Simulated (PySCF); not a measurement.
Here is a job for PySCF.
```python
from pyscf import gto, scf, mp

mol = gto.M(
    atom='''
O    -0.000000   -0.000000   -0.107036
H     0.000000    0.000000    0.856289
''',
    basis='aug-cc-pvdz',
    charge=0,
    spin=1,
    verbose=4,
)

mf = scf.UHF(mol)
mf.kernel()

pt = mp.MP2(mf, frozen=1)
pt.kernel()
print('E(MP2) = %.10f' % pt.e_tot)
mf.analyze()
```

**Question.** Predict the number of basis functions from MP2/aug-cc-pVDZ (PySCF).

**Answer.** 32

**Question.** Give the nuclear repulsion energy at the level MP2/aug-cc-pVDZ.

**Answer.** 4.3946 Eh

**Question.** What MP2 correlation energy does MP2/aug-cc-pVDZ give?

**Answer.** -0.1616 Eh

**Question.** Estimate the SCF-reference dipole moment that MP2/aug-cc-pVDZ returns for this input.

**Answer.** 1.77 D

**Question.** Give the total energy at the level MP2/aug-cc-pVDZ.

**Answer.** -75.5654 Eh

**Question.** What is the computed SCF-reference <S^2> (MP2/aug-cc-pVDZ)?

**Answer.** 0.756

These values belong to the state on which the SCF converged, which isn't shown to be the lowest.
